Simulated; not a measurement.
Neutral selenium, configuration [Ar] 3d10 4s2 4p2 5p2 (not the ground configuration).

Calculated with a radial shooting solver on a logarithmic mesh with Libxc functionals: Dirac Kohn-Sham, PBE, spin-unpolarised, spherical densities, finite nucleus; open shells fill j = l - 1/2 first; Fermi nuclear charge, rms radius 4.14 fm.

Energy parts (eV):
| part | energy |
|---|---|
| total | -66106.438 |
| kinetic | 67692.783 |
| electron-nucleus | -159230.280 |
| Hartree | 27811.543 |
| exchange-correlation | -2380.484 |

Orbitals (lengths in bohr, moments of r in powers of bohr; <r^-3> diverges for s and p1/2):
| orbital | occ. | eigenvalue (eV) | <1/r> | <r^4> | <r> | <r^-3> |
|---|---|---|---|---|---|---|
| 1s1/2 | 2 | -12513.54 | 34.56 | 0.00001763 | 0.04408 | - |
| 2s1/2 | 2 | -1619.028 | 7.685 | 0.003543 | 0.1957 | - |
| 2p1/2 | 2 | -1453.731 | 7.650 | 0.002454 | 0.1685 | - |
| 2p3/2 | 4 | -1411.967 | 7.414 | 0.002643 | 0.1723 | 1177 |
| 3s1/2 | 2 | -225.8962 | 2.499 | 0.2297 | 0.5738 | - |
| 3p1/2 | 2 | -169.3608 | 2.379 | 0.2705 | 0.5822 | - |
| 3p3/2 | 4 | -163.4853 | 2.322 | 0.2903 | 0.5928 | 167.1 |
| 3d3/2 | 4 | -66.0679 | 2.043 | 0.5360 | 0.6264 | 20.44 |
| 3d5/2 | 6 | -65.1712 | 2.028 | 0.5509 | 0.6307 | 19.80 |
| 4s1/2 | 2 | -27.6997 | 0.7784 | 16.92 | 1.701 | - |
| 4p1/2 | 2 | -16.0050 | 0.6560 | 34.98 | 1.997 | - |
| 4p3/2 | 0 | -15.5049 | 0.6440 | 37.35 | 2.030 | 14.32 |
| 5p1/2 | 2 | -2.0804 | 0.2013 | 2921 | 6.253 | - |
| 5p3/2 | 0 | -2.0330 | 0.1990 | 3047 | 6.321 | 1.365 |

The highest occupied level is 5p1/2 at -2.080 eV. The configuration is held as typed, so some empty levels lie below it. The electron density at the nucleus is 3.977e+04 e/bohr^3. The density falls to 0.001 e/bohr^3 at r = 5.78 bohr.

The run behind this took 0.14 s (wall time) on one thread (processor not recorded).
